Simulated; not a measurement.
trans-[Cr(NH3)2(CN)4]- (C₄H₆CrN₆⁻). Total charge -1; doublet. Geometry PBE-D4/def2-SVP; atoms count from 1.

```xyz
17

Cr    0.000    0.000    0.000
N     1.827   -0.972    0.253
H     2.102   -1.421   -0.628
H     1.726   -1.686    0.985
H     2.545   -0.293    0.534
N    -1.827    0.972   -0.254
H    -2.550    0.289   -0.512
H    -1.732    1.670   -1.001
H    -2.091    1.441    0.621
C    -0.857   -1.227    1.386
N    -1.331   -1.952    2.192
C     0.858    1.227   -1.385
N     1.335    1.949   -2.192
C    -0.499   -1.316   -1.476
N    -0.785   -2.081   -2.332
C     0.497    1.317    1.476
N     0.781    2.084    2.332
```

The charge -1 doublet is spin-contaminated (final ⟨S²⟩ up to 1.76, 0.75 for a pure state). The name describes the quartet; other states may take another shape. At PBE-D4/def2-TZVPD a quartet of charge -1 lies 0.84 eV below the doublet, each at its own geometry.

Question: Estimate the Mulliken populations from the PBE/def2-TZVPD orbitals of the program.

Answer: 
```json
{"atom": "Cr1", "charge (e)": "-0.63", "spin (α − β)": "1.26", "d electrons": "4.55"}
{"atom": "N2", "charge (e)": "-0.34", "spin (α − β)": "-0.03", "d electrons": "–"}
{"atom": "H3", "charge (e)": "0.26", "spin (α − β)": "0.00", "d electrons": "–"}
{"atom": "H4", "charge (e)": "0.21", "spin (α − β)": "0.00", "d electrons": "–"}
{"atom": "H5", "charge (e)": "0.27", "spin (α − β)": "0.00", "d electrons": "–"}
{"atom": "N6", "charge (e)": "-0.34", "spin (α − β)": "-0.03", "d electrons": "–"}
{"atom": "H7", "charge (e)": "0.28", "spin (α − β)": "0.00", "d electrons": "–"}
{"atom": "H8", "charge (e)": "0.21", "spin (α − β)": "0.00", "d electrons": "–"}
{"atom": "H9", "charge (e)": "0.26", "spin (α − β)": "0.00", "d electrons": "–"}
{"atom": "C10", "charge (e)": "0.23", "spin (α − β)": "-0.04", "d electrons": "–"}
{"atom": "N11", "charge (e)": "-0.53", "spin (α − β)": "-0.02", "d electrons": "–"}
{"atom": "C12", "charge (e)": "0.23", "spin (α − β)": "-0.04", "d electrons": "–"}
{"atom": "N13", "charge (e)": "-0.53", "spin (α − β)": "-0.02", "d electrons": "–"}
{"atom": "C14", "charge (e)": "0.24", "spin (α − β)": "-0.04", "d electrons": "–"}
{"atom": "N15", "charge (e)": "-0.53", "spin (α − β)": "-0.02", "d electrons": "–"}
{"atom": "C16", "charge (e)": "0.24", "spin (α − β)": "-0.04", "d electrons": "–"}
{"atom": "N17", "charge (e)": "-0.53", "spin (α − β)": "-0.02", "d electrons": "–"}
```
Mulliken values depend strongly on the basis. With diffuse functions, as here, like atoms can get unlike values, and bond orders can come out too low or too high.

Question: Where does the spin sit?

Answer: Summed by element: Cr 1.26, N -0.13, H 0.02, C -0.15, of 1 unpaired in all. Largest on single atoms: Cr1 1.26, C12 -0.04, C10 -0.04.

Question: And the Mayer bond orders between heavy atoms (over 0.3)?

Answer: Cr1–N2 0.46 (2.09 Å); Cr1–N6 0.46 (2.09 Å); Cr1–C10 0.81 (2.04 Å); Cr1–C12 0.81 (2.04 Å); Cr1–C14 0.79 (2.04 Å); Cr1–C16 0.79 (2.04 Å); C10–N11 2.01 (1.18 Å); C12–N13 2.01 (1.18 Å); C14–N15 2.00 (1.18 Å); C16–N17 2.00 (1.18 Å).
